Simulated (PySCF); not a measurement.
These compounds are isomers of formula C7H10Si.

A. `C1=CC=C([SiH3])C(C)=C1`
B. `InChI=1S/C7H10Si/c1-4-7(5-2)6(3)8-7/h1,5-6H,2,8H2,3H3/t6-,7+/m1/s1`
C. SMILES C[SiH2]c1ccccc1
D. `C#C[C@@H]1CC[Si@H]1C=C`
E. `C=C(C)C1=CC=C[SiH2]1`

Spectrum 1. ¹H NMR (500 MHz, computed): δ 6.58 (m, 1H), 6.47 (m, 1H), 6.28 (m, 1H), 5.07 (m, 1H), 2.65 (m, 1H), 2.64 (m, 1H), 2.24 (m, 1H), 1.69 (d, 1H), 1.45 (m, 1H), 1.43 (m, 1H). ¹³C{¹H} NMR (computed): δ 144.5 (CH2), 144.0 (CH), 91.8 (C), 75.5 (CH), 29.6 (CH2), 20.9 (CH), 12.5 (CH2).

Spectrum 2. ¹H NMR (500 MHz, computed): δ 7.27 (m, 1H), 6.85 (d, 1H), 6.10 (m, 1H), 5.42 (m, 1H), 5.35 (m, 1H), 4.77 (m, 2H), 2.02 (s, 3H). ¹³C{¹H} NMR (computed): δ 157.3 (CH), 154.7 (C), 151.2 (C), 147.7 (CH), 132.1 (CH), 124.9 (CH2), 22.6 (CH3).

Spectrum 3. ¹H NMR (500 MHz, computed): δ 7.86 (d, 1H), 7.63 (m, 1H), 7.51 (m, 1H), 7.45 (m, 1H), 4.50 (s, 3H), 2.56 (s, 3H). ¹³C{¹H} NMR (computed): δ 150.2 (C), 142.7 (CH), 136.7 (CH), 134.6 (C), 134.1 (CH), 130.4 (CH), 25.2 (CH3).

Spectrum 4. ¹H NMR (500 MHz, computed): δ 6.08 (m, 1H), 5.79 (m, 1H), 5.53 (m, 1H), 3.17 (m, 1H), 2.78 (m, 1H), 1.83 (s, 1H), 1.77 (m, 1H), 1.45 (d, 3H). ¹³C{¹H} NMR (computed): δ 140.8 (CH), 119.6 (CH2), 91.3 (C), 77.4 (CH), 26.0 (CH), 23.8 (C), 15.8 (CH3).

Spectrum 5. ¹H NMR (500 MHz, computed): δ 7.85 (d, 2H), 7.66 (m, 1H), 7.65 (m, 2H), 4.75 (q, 2H), 0.30 (t, 3H). ¹³C{¹H} NMR (computed): δ 140.7 (CH), 140.6 (C), 135.0 (CH), 133.2 (CH), -3.1 (CH3).

[PySCF 2.14: PBE0/pcSseg-1 with gauge-including orbitals; geometry: GFN2-xTB; no relativistic terms; one averaged value for each set of equivalent atoms; a single conformation; no solvent model]

δ = σ(ref) − σ, references computed at the same level: ¹H, ¹³C vs TMS. Where no couplings were computed, multiplicities follow the n + 1 count of equivalent neighbours, and m marks all less simple cases (inequivalent or close neighbours, rings, F or P nearby). Shifts are as computed. Against solution values, carbons near 30 ppm lie about +3 ppm off and those near 130 ppm about +5 ppm. Of 1211 compounds with measured shifts, 218 miss one by over three times the rms of a fit or turn the order of signals round; such compounds aren't used in these exercises.

Q: Which spectrum belongs to which compound?

A: 1–D, 2–E, 3–A, 4–B, 5–C.

- Spectrum 1 (D): 7 ¹³C signals; δC 144.5 is a terminal =CH2 carbon; δC 144.0 is an alkene CH.
- Spectrum 2 (E): 7 ¹³C signals; δC 157.3 is an alkene CH; δC 154.7 is a fully substituted alkene carbon.
- Spectrum 3 (A): 7 ¹³C signals; δC 136.7 is an aromatic CH; δC 134.1 is an aromatic CH.
- Spectrum 4 (B): 7 ¹³C signals; δC 140.8 is an alkene CH; δC 119.6 is a terminal =CH2 carbon.
- Spectrum 5 (C): 5 ¹³C signals; δC 135.0 is an aromatic CH; δC 133.2 is an aromatic CH.

Time and hardware: 5 timed runs behind this (PBE0/pcSseg-1 NMR shielding; inputs of 18 atoms) took 19 to 94 s of wall time each (median 30 s), on one thread of various AMD EPYC, Arm Neoverse and Intel Xeon processors (where recorded). Some hosts were shared, so the times are rough.
